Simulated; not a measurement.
Start from `[CH3][Al]([NH2])[OH]` and change one atom or group to get `[CH3][Al]([NH2])[NH2]`.

PBE0-D4/def2-TZVP geometries, multiplicity 1. Each molecule was computed in one conformer, which needn't be the lowest.

| property | `[CH3][Al]([NH2])[OH]` |
| --- | --- |
| size of the dipole moment (PBE/def2-TZVPP) / D | 1.77 |
| HOMO–LUMO gap (PBE/def2-TZVPP) / eV | 5.18 |
| LUMO energy (B3LYP/def2-TZVPP) / eV | -0.19 |
| LUMO energy (PBE/def2-TZVPP) / eV | -0.66 |
| LUMO energy (PBE0/def2-TZVPP) / eV | 0.13 |
| LUMO energy (ωB97M-V/def2-TZVPP) / eV | 1.56 |

Problem. What does the change do to each property? (Estimate.)

Solution. The calculation gave: 
```
                                      property  `[CH3][Al]([NH2])[NH2]`  shift
size of the dipole moment (PBE/def2-TZVPP) / D                     0.61  -1.16
           HOMO–LUMO gap (PBE/def2-TZVPP) / eV                     4.91  -0.27
           LUMO energy (B3LYP/def2-TZVPP) / eV                     0.03   0.22
             LUMO energy (PBE/def2-TZVPP) / eV                    -0.43   0.23
            LUMO energy (PBE0/def2-TZVPP) / eV                     0.35   0.22
         LUMO energy (ωB97M-V/def2-TZVPP) / eV                     1.73   0.17
```

With PBE0 the HOMO rises by 0.52 eV and the LUMO rises by 0.22 eV, so the gap narrows by about 0.30 eV. PBE moves the HOMO by 0.50 eV and ωB97M-V by 0.55 eV. Dipoles are sizes alone; their direction can turn.

B3LYP here is the variant with VWN-RPA as its local correlation; programs differ in this.

Positive LUMOs are unbound, so they and the gaps depend on the basis.

Wall times of runs on species here (10 to 11 atoms): PBE0-D4/def2-TZVPP single point (2 runs), 1.9 to 2.8 s each; B97M-V/def2-TZVPP single point (2 runs), 5 to 7 s each; wB97M-V/def2-TZVPP single point (2 runs), 7 to 11 s each; PBE0-D4/def2-TZVP relaxation (2 runs), 14 to 21 s each; PBE0-D4/def2-TZVP vibrational analysis (2 runs), 95 s to 2.2 min each. They ran on 2 threads (processor not recorded). The program was a development build.
